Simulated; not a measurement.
Input (wB97M-V/def2-TZVPD):

Input:
```yaml
crystal:
  periodic: [false, false, false]
  atoms:
    - {symbol: Nb, position_ang: [0.04696033, -0.06705976, -0.18420326]}
    - {symbol: O, position_ang: [-1.37568317, -0.96807536, 0.15609525]}
    - {symbol: O, position_ang: [-0.43373198, 1.54784782, -0.51969561]}
    - {symbol: F, position_ang: [1.39443864, -0.20985882, 1.16234849]}
basis:
  gaussian:
    orbitals: def2-TZVPD
hamiltonian:
  xc: {name: wB97M-V}
total_charge: 1
magnetization: {spin_polarized: true, initial_magnetization: 1}
```

Output:

```
Functional definition: wB97M-V
integrals: 0.10 GiB planned
907 factors; their error is unknown
integrals: 0.13 GiB planned
245 factors; integrals over basis functions are off by at most 1.7e-5 eV
mean field: 1.17 GiB planned
mean field evaluation 1: about -8330.7020 eV, gradient 8.0e1 eV
mean field evaluation 2: about -8206.7900 eV, gradient 2.1e2 eV
mean field evaluation 4: about -8352.2086 eV, gradient 1.5e1 eV
mean field evaluation 8: about -8352.9465 eV, gradient 2.5e-1 eV
mean field evaluation 16: about -8352.9772 eV, gradient 6.3e-3 eV
mean field evaluation 32: about -8352.1544 eV, gradient 7.2e0 eV
mean field -8352.97720168 eV, -306.9662503103 hartree, gradient 4.5e-5 eV, S^2 0.814685; 3 other end points of the search recorded, 0 dependent functions left out
reference -8352.97727699 eV, -306.9662530782 hartree; 19, 18 occupied and 141, 142 virtual orbitals, 907 factors
Total energy: -8352.97727699 eV, -306.9662530782 hartree
```

This state (charge 1, doublet) is run at the relaxed geometry of the species with charge 0 and multiplicity 1.
